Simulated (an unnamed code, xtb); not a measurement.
PBE-D3(BJ) against PBE0-D3(BJ) for GeHCl3, multiplicity 1. Each level is taken at its own relaxed geometries (xtb for GFN2-xTB; the unnamed code for the rest; where no basis is named, def2-TZVP; correlated levels with the program's default frozen cores; DFT functionals carry a dispersion term only where D3 is named).

The structure compared is the lowest at PBE0-D3(BJ) among those that both levels reach and that pass the checks made (modes over 15 cm⁻¹, clear bonding, no singlet with degenerate open orbitals and, where defined, T1 under 0.022 for singlets or 0.03 for open shells and <S²> within 0.1 of the pure value). Its geometry at PBE-D3(BJ):

```xyz
5

Ge     0.0048    -0.0084     0.1404
Cl    -0.1280     2.0431    -0.4811
Cl     1.7732    -0.8710    -0.7203
Cl    -1.7073    -1.0637    -0.6128
H      0.0572    -0.1000     1.6740
```
Charge 0, spin multiplicity 1.

```json
[
 {"quantity": "mean Cl–Ge bond (Å)", "GFN2-xTB": "2.111", "PBE-D3(BJ)": "2.148", "PBE0-D3(BJ)": "?", "MP2": "2.121"},
 {"quantity": "mean Ge–H bond (Å)", "GFN2-xTB": "1.523", "PBE-D3(BJ)": "1.537", "PBE0-D3(BJ)": "?", "MP2": "1.516"},
 {"quantity": "highest mode (cm⁻¹)", "GFN2-xTB": "1766", "PBE-D3(BJ)": "2129", "PBE0-D3(BJ)": "?", "MP2": "2286"},
 {"quantity": "harmonic zero-point energy (kcal/mol)", "GFN2-xTB": "6.35", "PBE-D3(BJ)": "7.39", "PBE0-D3(BJ)": "?", "MP2": "8.00"}
]
```

### Question
Estimate the withheld PBE0-D3(BJ) values from the levels shown.

### Answer

- mean Cl–Ge bond (Å), PBE0-D3(BJ): 2.126
- mean Ge–H bond (Å), PBE0-D3(BJ): 1.525
- highest mode (cm⁻¹), PBE0-D3(BJ): 2217
- harmonic zero-point energy (kcal/mol), PBE0-D3(BJ): 7.74

PBE-D3(BJ) − PBE0-D3(BJ): mean Cl–Ge bond (Å) +0.021; mean Ge–H bond (Å) +0.013; highest mode (cm⁻¹) -88; harmonic zero-point energy (kcal/mol) -0.36.

The ab initio and DFT runs are restricted. MP2 started from a stationary point reached with PBE0/def2-TZVP. Only some starts were tried; other isomers or loose complexes may lie lower. Modes are matched by rank, not by symmetry. 

PBE0-D3(BJ) is itself an approximate functional, so these are differences between two approximations. Differences are taken before rounding.
Bonds are judged by distance (1.2 times the sum of covalent radii, 1.32 for bridging hydrogen, 1.5 where pieces are held stiffly; atoms across a flat four-ring of two O, N, S or halogen bridges, and doubly bridged s-block atoms, are not joined).
